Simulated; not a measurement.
Reaction (formal exchange of groups at a Ge–C bond): `OC[CH2][GeH3]` + `F[SiH]1CO1` → `F[Si]1([GeH3])CO1` + ethanol

Computed with an electronic-structure code on PBE0-D4/def2-TZVP structures; ΔE is electronic, products minus reactants. CCSD(T)/CBS is the MP2 limit (def2-TZVPP, def2-QZVPP) plus CCSD(T) − MP2 in def2-TZVPP, frozen cores. Functionals use def2-TZVPP. B3LYP here is the variant with VWN-RPA as its local correlation; programs differ in this. For Ge outer-core shells are correlated without core-valence functions, which leaves a few kJ/mol of doubt a bond. Scalar relativity is left out up to krypton. One conformer a species, not always the lowest.

```tsv
level	ΔE (eV)
B3LYP-D4	-0.44
ωB97M-V	-0.37
B2PLYP	-0.38
r2SCAN	-0.44
PBE0	-0.46
MP2/def2-TZVPP	-0.28
SCS-MP2/def2-TZVPP	-0.28
CCSD(T)/def2-TZVPP	-0.34
```

Q: What does CCSD(T)/CBS give? (Estimate.)

A: Computed: -0.34 eV. The listed levels differ from it by -0.10, -0.03, -0.04, -0.10, -0.12, 0.06, 0.06, 0.00 eV.

Largest T1 diagnostic among the species: 0.013.

From PBE to PBE0 (25 % exact exchange), in def2-TZVPP and without D4, ΔE moves by +0.04 eV.

CCSD(T)/CBS has its own doubt, a few kJ/mol and more with outer-core shells, so smaller differences from it don't rank the levels.

Wall times of runs on species here (7 to 12 atoms): PBE0-D4/def2-TZVPP single point (4 runs), 1.9 to 3.5 s each; CCSD(T)/def2-TZVPP single point (4 runs), 30 s to 4.1 min each. They ran on 2 to 4 threads of Arm Neoverse V1 or Arm Neoverse V2 (where recorded). Some hosts were shared, and the program was a development build.
